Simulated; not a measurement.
The numbers below are computed, except where a source is named.
Ionisation ladder of californium, from Cf to Cf7+. Each ion is in the ground configuration listed by NIST, and IE = E(next ion) - E(this ion). Code: a radial shooting solver on a logarithmic mesh with Libxc functionals. Model: scalar-relativistic Kohn-Sham, PBE, spin-unpolarised, spherical densities, finite nucleus; Fermi nuclear charge, rms radius 5.84 fm (estimated from 0.836 A^(1/3) + 0.57 fm).

species  configuration  E (hartree)  IE, Delta-SCF (eV)  -e(HOMO) (eV)  HOMO  IE, NIST (eV)       kind  error (eV)
Cf       [Rn] 5f10 7s2  -32912.9520               6.580          3.964    7s          6.282       exp.      +0.298
Cf+      [Rn] 5f10 7s1  -32912.7102              12.304          9.333    7s           12.0  semi-emp.      +0.304
Cf2+         [Rn] 5f10  -32912.2580              25.507         18.345    5f           22.4  semi-emp.      +3.107
Cf3+          [Rn] 5f9  -32911.3206              40.844         32.871    5f           37.7  semi-emp.      +3.144
Cf4+          [Rn] 5f8  -32909.8196              57.579         48.950    5f             52     theory      +5.679
Cf5+          [Rn] 5f7  -32907.7036              75.504         66.307    5f             75     theory      +0.504
Cf6+          [Rn] 5f6  -32904.9289              94.482         84.779    5f             91     theory      +3.482
Cf7+          [Rn] 5f5  -32901.4567              114.42         104.25    5f            113     theory        +1.5

Reference values: NIST Atomic Spectra Database (exp. = measured, semi-emp. = semi-empirical, theory = theoretical value adopted there). Errors are taken from the NIST values before rounding. The ionisation energy per charge of the ion left behind rises most, in proportion, at Cf2+ ([Rn] 5f10), from 6.152 to 8.502 eV. Against the entries that are not theoretical the mean signed error is +7.4 % and the largest +13.9 %. Spin polarisation and multiplet splitting are left out, so open shells lie too high by an amount that depends on their filling. Spin-orbit splitting is averaged out at the scalar-relativistic level.

Beside tabulated values, note that spin-unpolarised runs miss the spin-polarisation part of the exchange energy of open shells, and scalar-relativistic runs lack spin-orbit coupling.

Run times: 9 timed runs behind this took 0.23 to 5.8 s of wall time each (median 0.23 s), on one thread (processor not recorded).
